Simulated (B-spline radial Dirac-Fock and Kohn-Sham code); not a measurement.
## Ho³⁺: photoemission with 3460 eV photons

System: the Ho³⁺ ion, configuration 1s2 2s2 2p6 3s2 3p6 3d10 4s2 4p6 4d10 4f8 5s2 5p6 5d2 (an excited configuration).

Input of the calculation (task.json; shells as n, l, electrons):

```json
{"items": [{
  "Z": 67,
  "q": 3,
  "cfg": [[1, 0, 2], [2, 0, 2], [2, 1, 6], [3, 0, 2], [3, 1, 6], [3, 2, 10], [4, 0, 2], [4, 1, 6], [4, 2, 10], [4, 3, 8], [5, 0, 2], [5, 1, 6], [5, 2, 2]],
  "A": 165,
  "rrms": 5.2022,
  "do": ["binding", "quiet", "photo", "scan"],
  "hv": [60, 135.0, 202.0, 418.0, 2000, 2984.4, 3460.0, 5550.0, 6460.0, 9251.7, 14700.0, 17479.3, 29000.0, 40000, 59318.2, 150000]
}]}
```

Run with: `python xray_run.py task.json out`

Level of theory: independent-particle photoionisation in a Dirac-Hartree-Slater potential with a Latter tail, all multipoles, thresholds from Dirac-Fock ΔSCF; an atomic code on a B-spline grid. The asymmetry parameter β is from the dipole term alone. Kinetic energies are from the vacuum level. Open shells are spread statistically over j, without multiplet splitting.

```csv
subshell,electrons,binding (eV),kinetic (eV),σ (kb),β
M1 (3s),2,2197.3,1262.7,19.7,1.96
M2 (3p1/2),2,1987.3,1472.7,27.7,1.55
M3 (3p3/2),4,1807.8,1652.2,56.1,1.61
M4 (3d3/2),4,1452.3,2007.7,54.1,1.25
M5 (3d5/2),6,1414.0,2046.0,75.5,1.22
N1 (4s),2,498.0,2962.0,5.54,1.96
N2 (4p1/2),2,413.2,3046.8,6.59,1.68
N3 (4p3/2),4,372.5,3087.5,12.7,1.73
N4 (4d3/2),4,231.5,3228.5,8.95,1.34
N5 (4d5/2),6,224.1,3235.9,12.4,1.28
N6 (4f5/2),3.43,59.04,3401.0,0.730,0.90
N7 (4f7/2),4.57,57.85,3402.1,0.921,0.88
O1 (5s),2,99.65,3360.4,1.06,1.97
O2 (5p1/2),2,72.36,3387.6,1.07,1.69
O3 (5p3/2),4,66.08,3393.9,1.99,1.75
O4 (5d3/2),0.8,33.59,3426.4,0.164,1.35
O5 (5d5/2),1.2,33.06,3426.9,0.225,1.28
```

Branching ratios of the spin-orbit partners (statistical value in brackets): 3p 2.02 (2.00), 3d 1.40 (1.50), 4p 1.92 (2.00), 4d 1.39 (1.50), 4f 1.26 (1.33), 5p 1.86 (2.00), 5d 1.37 (1.50).
